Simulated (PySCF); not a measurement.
H2BO3, charge -1, singlet, geometry from GFN2-xTB (a state made from the parent by changing its charge) (in this run its highest filled SCF level lies above zero, so its values depend strongly on the basis, on diffuse functions most of all); PBE/6-31G*, TDA in PySCF.

Here is a job for PySCF.
```python
from pyscf import gto, scf, dft, tdscf

mol = gto.M(
    atom='''
O     1.397197   -0.491911    0.005026
B     0.210359   -0.074061    0.000757
O    -0.985714   -0.941720   -0.011824
O    -0.178386    1.351566    0.007636
H    -1.784247   -0.412333    0.004506
H    -1.132318    1.439169   -0.014998
''',
    basis='6-31g*',
    charge=-1,
    spin=0,
    verbose=4,
)

mf = dft.RKS(mol)
mf.xc = 'pbe'
mf.kernel()
td = mf.TDA()
td.nstates = 5
td.kernel()
td.analyze()
```

It wrote (shortened):

```
PySCF version 2.14.0

[INPUT] verbose = 4
[INPUT] num. atoms = 6
[INPUT] num. electrons = 32
[INPUT] charge = -1
[INPUT] spin (= nelec alpha-beta = 2S) = 0
[INPUT] symmetry False subgroup None
[INPUT] Mole.unit = angstrom
[INPUT] Symbol           X                Y                Z      unit          X                Y                Z       unit  Magmom
[INPUT]  1 O      1.397197000000  -0.491911000000   0.005026000000 AA    2.640319672064  -0.929577067661   0.009497763502 Bohr   0.0
[INPUT]  2 B      0.210359000000  -0.074061000000   0.000757000000 AA    0.397520897837  -0.139955006511   0.001430522676 Bohr   0.0
[INPUT]  3 O     -0.985714000000  -0.941720000000  -0.011824000000 AA   -1.862729497150  -1.779592886025  -0.022344121697 Bohr   0.0
[INPUT]  4 O     -0.178386000000   1.351566000000   0.007636000000 AA   -0.337100684457   2.554089579274   0.014429948687 Bohr   0.0
[INPUT]  5 H     -1.784247000000  -0.412333000000   0.004506000000 AA   -3.371738168577  -0.779196442120   0.008515105917 Bohr   0.0
[INPUT]  6 H     -1.132318000000   1.439169000000  -0.014998000000 AA   -2.139770905915   2.719635256964  -0.028342112416 Bohr   0.0

nuclear repulsion = 105.263487909261
number of shells = 28
number of NR pGTOs = 116
number of NR cGTOs = 60
basis = 6-31g*
ecp = {}

******** <class 'pyscf.dft.rks.RKS'> ********
method = RKS
initial guess = minao
damping factor = 0
level_shift factor = 0
DIIS = <class 'pyscf.scf.diis.CDIIS'>
diis_start_cycle = 1
diis_space = 8
diis_damp = 0
SCF conv_tol = 1e-09
SCF conv_tol_grad = None
SCF max_cycles = 50
direct_scf = True
direct_scf_tol = 1e-13
XC library pyscf.dft.libxc version 7.1.2
    S. Lehtola, C. Steigemann, M. J. T. Oliveira, and M. A. L. Marques,  SoftwareX 7, 1–5 (2018)
XC functionals = pbe
    J. P. Perdew, K. Burke, and M. Ernzerhof,  Phys. Rev. Lett. 77, 3865 (1996)
    J. P. Perdew, K. Burke, and M. Ernzerhof,  Phys. Rev. Lett. 78, 1396 (1997)
    J. P. Perdew, K. Burke, and M. Ernzerhof,  Phys. Rev. Lett. 77, 3865 (1996)
    J. P. Perdew, K. Burke, and M. Ernzerhof,  Phys. Rev. Lett. 78, 1396 (1997)
radial grids:
    Treutler-Ahlrichs [JCP 102, 346 (1995); DOI:10.1063/1.469408] (M4) radial grids

becke partition: Becke, JCP 88, 2547 (1988); DOI:10.1063/1.454033
pruning grids: <function nwchem_prune>
grids dens level: 3
symmetrized grids: False
atomic radii adjust function: <function treutler_atomic_radii_adjust>
small_rho_cutoff = 0
Set gradient conv threshold to 3.16228e-05
Initial guess from minao.
tot grids = 75912
init E= -251.799468378935
  HOMO = -0.398838032468541  LUMO = -0.0257313630726683  gap/eV = 10.15275
cycle= 1 E= -251.177415184799  delta_E= 0.622  |g|=  1.4  |ddm|= 2.47
  HOMO = 0.273181747354801  LUMO = 0.289762116405755  gap/eV = 0.45117
cycle= 2 E= -248.266163634628  delta_E= 2.91  |g|= 3.06  |ddm|= 7.49
  HOMO = 0.0915042649351636  LUMO = 0.287867628545853  gap/eV = 5.34332
cycle= 3 E= -251.238216468132  delta_E= -2.97  |g|= 1.23  |ddm|= 7.36
  HOMO = 0.0010481955384178  LUMO = 0.247012388780295  gap/eV = 6.69303
cycle= 4 E= -251.541124496942  delta_E= -0.303  |g|= 0.277  |ddm|= 0.731
  HOMO = 0.0611325157942701  LUMO = 0.205563212846975  gap/eV = 3.93016
cycle= 5 E= -251.563997979294  delta_E= -0.0229  |g|= 0.0558  |ddm|= 0.435
  HOMO = 0.0687951802765898  LUMO = 0.212407909141178  gap/eV = 3.90790
cycle= 6 E= -251.564667596056  delta_E= -0.00067  |g|= 0.012  |ddm|= 0.0552
  HOMO = 0.0658704138724224  LUMO = 0.211893795425482  gap/eV = 3.97350
cycle= 7 E= -251.564699005615  delta_E= -3.14e-05  |g|= 0.00334  |ddm|= 0.015
  HOMO = 0.0660626503062636  LUMO = 0.211687129894941  gap/eV = 3.96264
cycle= 8 E= -251.564701603799  delta_E= -2.6e-06  |g|= 0.000933  |ddm|= 0.00376
  HOMO = 0.066075058610203  LUMO = 0.21165978472769  gap/eV = 3.96156
cycle= 9 E= -251.564701801545  delta_E= -1.98e-07  |g|= 5.77e-05  |ddm|= 0.000808
  HOMO = 0.066085284187126  LUMO = 0.211659268272583  gap/eV = 3.96127
cycle= 10 E= -251.564701802186  delta_E= -6.41e-10  |g|= 2.25e-05  |ddm|= 6.58e-05
  HOMO = 0.0660881653538525  LUMO = 0.211659833854791  gap/eV = 3.96121
Extra cycle  E= -251.564701801867  delta_E= 3.19e-10  |g|= 4.67e-05  |ddm|= 4.98e-05
converged SCF energy = -251.564701801867

******** <class 'pyscf.tdscf.rks.TDA'> for <class 'pyscf.dft.rks.RKS'> ********
nstates = 5 singlet
deg_eia_thresh = 1.000e-03
wfnsym = None
conv_tol = 1e-05
eigh lindep = 1e-12
eigh level_shift = 0
eigh max_cycle = 100

Excitation energies (eV)
[4.01150788 4.58682815 6.22027183 6.50304539 6.93328649]

** Singlet excitation energies and oscillator strengths **
Excited State   1:      4.01151 eV    309.07 nm  f=0.0119
      16 -> 17        0.70674
Excited State   2:      4.58683 eV    270.30 nm  f=0.0001
      15 -> 17        0.70687
Excited State   3:      6.22027 eV    199.32 nm  f=0.0001
      14 -> 17       -0.70567
Excited State   4:      6.50305 eV    190.66 nm  f=0.0144
      13 -> 17        0.68755
      16 -> 18        0.15813
Excited State   5:      6.93329 eV    178.82 nm  f=0.0237
      12 -> 17        0.69984

** Transition electric dipole moments (AU) **
state          X           Y           Z        Dip. S.      Osc.
  1         0.1157      0.3287     -0.0020      0.1215      0.0119
  2         0.0045      0.0130      0.0284      0.0010      0.0001
  3        -0.0182      0.0064     -0.0001      0.0004      0.0001
  4         0.2839     -0.1000      0.0010      0.0906      0.0144
  5         0.1241      0.3524     -0.0021      0.1396      0.0237

** Transition velocity dipole moments (imaginary part, AU) **
state          X           Y           Z        Dip. S.      Osc.
  1         0.0184      0.0521      0.0011      0.0031      0.0138
  2         0.0006      0.0011     -0.0449      0.0020      0.0080
  3        -0.0034      0.0012     -0.0000      0.0000      0.0000
  4         0.0538     -0.0190      0.0002      0.0033      0.0091
  5         0.0272      0.0773     -0.0011      0.0067      0.0176

** Transition magnetic dipole moments (imaginary part, AU) **
state          X           Y           Z
  1         0.0005     -0.0034     -0.4771
  2         0.1098      0.3119     -0.0036
  3        -0.2214      0.0779     -0.0008
  4        -0.0085      0.0030     -0.0000
  5        -0.0035      0.0005      1.0092
```
